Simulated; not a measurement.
CH8N2Si3, SMILES N[Si@@H]1N=C([SiH3])[SiH2]1.

Geometry optimised at B3LYP-D3(BJ)/def2-SVP. The structure was generated by enumeration; whether it is a known compound was not checked. The values are those of a single conformer.

Two levels are set side by side: PBE/def2-SVPD and ωB97X-V/def2-SVPD. Energy differences of separate SCF runs at the same geometry; the states with an electron removed or added have multiplicity 2 and 2. Differences are taken from unrounded values.

```tsv
quantity	PBE
vertical ionisation energy (eV)	7.79
vertical singlet–triplet gap (eV)	2.34
```

These are the PBE values. What does ωB97X-V give? (The exact figures need the calculation; the answer reports its results.)


```tsv
quantity	ωB97X-V	PBE minus ωB97X-V
vertical ionisation energy (eV)	8.12	-0.33
vertical singlet–triplet gap (eV)	2.51	-0.17
```
